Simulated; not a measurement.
Values are calculated unless marked as measured or tabulated.
Tc II, 42 electrons, occupied as [Kr] 4d5 5s1.

Code: a radial shooting solver on a logarithmic mesh with Libxc functionals. Model: Dirac Kohn-Sham, PBEsol, spin-unpolarised, spherical densities, point nucleus; open shells fill j = l - 1/2 first.

Energy parts (eV):
part                       energy
total                 -116566.545
kinetic                121077.641
electron-nucleus      -281443.170
Hartree                 47227.654
exchange-correlation    -3428.670

Orbitals (lengths in bohr, moments of r in powers of bohr):
| orbital | occ. | eigenvalue (eV) | <r^2> | small-component weight |
|---|---|---|---|---|
| 1s1/2 | 2 | -20852.93 | 0.001588 | 2.46e-02 |
| 2s1/2 | 2 | -2980.975 | 0.02634 | 5.07e-03 |
| 2p1/2 | 2 | -2749.863 | 0.01984 | 5.08e-03 |
| 2p3/2 | 4 | -2631.721 | 0.02120 | 4.90e-03 |
| 3s1/2 | 2 | -525.1154 | 0.1978 | 1.37e-03 |
| 3p1/2 | 2 | -436.3170 | 0.1951 | 1.31e-03 |
| 3p3/2 | 4 | -416.5552 | 0.2051 | 1.27e-03 |
| 3d3/2 | 4 | -259.3349 | 0.1894 | 1.15e-03 |
| 3d5/2 | 6 | -255.5348 | 0.1926 | 1.14e-03 |
| 4s1/2 | 2 | -80.7341 | 1.269 | 3.20e-04 |
| 4p1/2 | 2 | -54.7862 | 1.522 | 2.71e-04 |
| 4p3/2 | 4 | -51.8298 | 1.604 | 2.59e-04 |
| 4d3/2 | 4 | -14.2174 | 3.350 | 1.40e-04 |
| 4d5/2 | 1 | -13.9225 | 3.428 | 1.37e-04 |
| 5s1/2 | 1 | -11.4061 | 10.33 | 4.42e-05 |

The highest occupied level is 5s1/2 at -11.406 eV. The density falls to 0.001 e/bohr^3 at r = 4.21 bohr.

Timing: the calculation behind this needed 0.11 s of wall time on one thread (processor not recorded).
